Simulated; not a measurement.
The structure below was handed to an optimiser as a first guess. [SiBr2]+ (intended: bonds Si1–Br2, Si1–Br3), positions of Si1 and Br2 exchanged.

```xyz
3

Si     0.9572    -1.4441    -0.4842
Br     0.0000     0.0000     0.9685
Br    -0.9572     1.4441    -0.4842
```
Charge +1, spin multiplicity 2.

Q: Does this structure survive relaxation with PBE0/def2-TZVP, unrestricted, and what comes out?

A: After 15 energy evaluations the energy has fallen by 18.8 kcal/mol and it ends as a complex of BrSi + Br (closest contact Br2···Br3 3.7 Å, total charge +1). Against the start: No longer counted as bonds: Br2–Br3 (2.26 → 3.70 Å). The end point (Cs): very flat minimum (lowest mode 13 cm⁻¹; its symmetry is not resolved).

Final geometry:
```xyz
3

Si     1.3810    -2.0834    -0.0702
Br     0.2794    -0.4215     0.6128
Br    -1.6604     2.5050    -0.5425
```

Another start of this set ends 46.9 kcal/mol lower at this level (the intended structure, bonds Si1–Br2, Si1–Br3; C2v). At the end point <S²> = 0.75. Which piece holds the charge and spin is not read from the run. Distances between the pieces and their soft modes are only loosely converged. Bonds are judged by distance (1.2 times the sum of covalent radii, 1.32 for bridging hydrogen, 1.5 where pieces are held stiffly; atoms across a flat four-ring of two O, N, S or halogen bridges, and doubly bridged s-block atoms, are not joined).
